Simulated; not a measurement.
Reactions of `N[SiH2][S][GeH2][NH2]`.

Computed with an electronic-structure code on PBE0-D4/def2-TZVP structures; ΔE is electronic, products minus reactants. CCSD(T)/CBS is the MP2 limit (def2-TZVPP, def2-QZVPP) plus CCSD(T) − MP2 in def2-TZVPP, frozen cores. This one scheme is used for every species. For Ge outer-core shells are correlated without core-valence functions, which leaves a few kJ/mol of doubt a bond. Scalar relativity is left out up to krypton. Each species was taken in one conformer, which may not be the lowest.

Q: Order these by ΔE at CCSD(T)/CBS, lowest first. (An estimate is asked.)
A. `N[SiH2][S][GeH2][NH2]` + H₂O → `[NH2][GeH2][OH]` + `N[SiH2]S`
B. `N[SiH2][S][GeH2][NH2]` + `FCS` → `[NH2][GeH2][S]CF` + `N[SiH2]S`
C. `N[SiH2][S][GeH2][NH2]` + `C=S` → `[NH2][GeH2][CH]=S` + `N[SiH2]S`
D. `N[SiH2][S][GeH2][NH2]` + `N[SiH3]` → `N[SiH2][GeH2][NH2]` + `N[SiH2]S`

A: B (+11.0 kJ/mol), A (+39.9 kJ/mol), D (+63.1 kJ/mol), C (+76.7 kJ/mol).

Largest T1 diagnostic: 0.016, for `C=S`.

Wall times of runs on species here: PBE0-D4/def2-TZVP vibrational analysis (6 runs), 0.8 to 89 s each. They ran on 2 to 4 threads of Arm Neoverse V1 or Arm Neoverse V2 (where recorded). Some shared hosts; development build.
